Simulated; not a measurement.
```yaml
crystal:
  periodic: [false, false, false]
  atoms:
    - {symbol: Si, position_ang: [1.399190, 0.341331, 0.403917]}
    - {symbol: Si, position_ang: [-1.399248, -0.341304, -0.403881]}
    - {symbol: Se, position_ang: [-0.442533, -0.113967, 1.751619]}
    - {symbol: Se, position_ang: [2.428272, -1.476281, 1.150530]}
    - {symbol: Se, position_ang: [0.442517, 0.113904, -1.751581]}
    - {symbol: Se, position_ang: [-2.428208, 1.476316, -1.150593]}
basis:
  gaussian: {orbitals: def2-TZVP, initial_orbitals: start.molden}
magnetization: {spin_polarized: true, initial_magnetization: 4}
hamiltonian: {xc: {name: wB97X-V}}
scf: {omitted_lower_state_checks: [starts]}
output: {orbitals: {seedname: orbitals}}
```

The file start.molden holds the orbitals of an earlier run on this structure, at another level or in another basis.

```sh
$ dft run in.yaml --threads 4 --pin off --events-out ev --progress --plain --max-ram 4787MiB
```

Question: Does this run fit into the memory that it is given?

Answer: No. It has 266 basis functions, and the program plans for 6 GiB where 5 GiB are given.

The wB97X-V/def2-TZVP single point behind this (6 atoms in its input) lasted 2.5 s of wall time on 4 threads of Arm Neoverse V2. The host was shared, and the program was a development build.
